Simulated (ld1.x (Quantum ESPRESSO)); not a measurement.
**Logarithmic derivatives: N (Z = 7), RRKJ**

```
Element                 : N
Generator               : ld1.x (Quantum ESPRESSO) 7.5
Type                    : norm-conserving RRKJ (Kleinman–Bylander form)
Functional              : PBE
Relativity              : scalar-relativistic
Frozen core             : [He]
Valence charge          : 5
Reference configuration : 2s2 2p2 (charge +1)
Partial waves           : 2s (bound): rc 0.85 bohr; 2p (bound): rc 2.30 bohr; 3d channel at 0.25 Ry: rc 1.95 bohr
Local potential         : the d channel
Core correction         : a·sin(br)/r model core inside 0.40 bohr
```

The phase is arctan(r·u′/u) with u = r·R(r), unwrapped; energies in Ry, scanned from -4 to 5 Ry. A pole is an energy at which the radial function vanishes at the test radius. The pseudo phase is shifted by a multiple of π to meet the all-electron one at the reference energy, and phase errors are pseudo minus all-electron; the curves can meet again beyond the range given. Levels narrower than the energy grid can be missing from the lists of poles.

```json
{"channel": "s", "radius (bohr)": "2.48", "reference energy (Ry)": "-2.39", "poles, all-electron": "-2.19, 3.89", "poles, pseudo": "-2.19, 3.71", "unbroken range about the reference energy with phases within 0.05 rad": "below 0.6", "phase error 1 Ry above the reference energy (rad)": "-0.001"}
{"channel": "p", "radius (bohr)": "2.48", "reference energy (Ry)": "-1.52", "poles, all-electron": "-1.29, 3.83", "poles, pseudo": "-1.28, 4.94", "unbroken range about the reference energy with phases within 0.05 rad": "below 0.1", "phase error 1 Ry above the reference energy (rad)": "+0.015"}
{"channel": "d", "radius (bohr)": "2.48", "reference energy (Ry)": "0.25", "poles, all-electron": "2.54", "poles, pseudo": "2.56", "unbroken range about the reference energy with phases within 0.05 rad": "below 4.8", "phase error 1 Ry above the reference energy (rad)": "+0.001"}
```

Phases in the s channel:

```tsv
E (Ry)	all-electron	pseudo
-4.00	1.311	1.312
-3.76	1.293	1.293
-3.52	1.268	1.268
-3.28	1.232	1.232
-3.04	1.169	1.169
-2.80	1.016	1.016
-2.56	0.141	0.140
-2.32	-1.408	-1.408
-2.08	-1.642	-1.642
-1.84	-1.730	-1.730
-1.60	-1.784	-1.784
-1.36	-1.828	-1.829
-1.12	-1.871	-1.872
-0.88	-1.918	-1.919
-0.64	-1.974	-1.976
-0.40	-2.046	-2.050
-0.16	-2.145	-2.151
0.08	-2.291	-2.303
0.32	-2.521	-2.544
0.56	-2.885	-2.929
0.80	-3.368	-3.424
1.04	-3.800	-3.848
1.28	-4.087	-4.122
1.52	-4.265	-4.291
1.76	-4.380	-4.401
2.00	-4.461	-4.478
2.24	-4.519	-4.535
2.48	-4.564	-4.578
2.72	-4.600	-4.613
2.96	-4.630	-4.643
3.20	-4.655	-4.668
3.44	-4.677	-4.690
3.68	-4.697	-4.710
3.92	-4.715	-4.729
4.16	-4.732	-4.747
4.40	-4.748	-4.765
4.64	-4.764	-4.783
4.88	-4.780	-4.802
```

Timing: the run behind this took 1.5 s of wall time on one thread (processor not recorded).
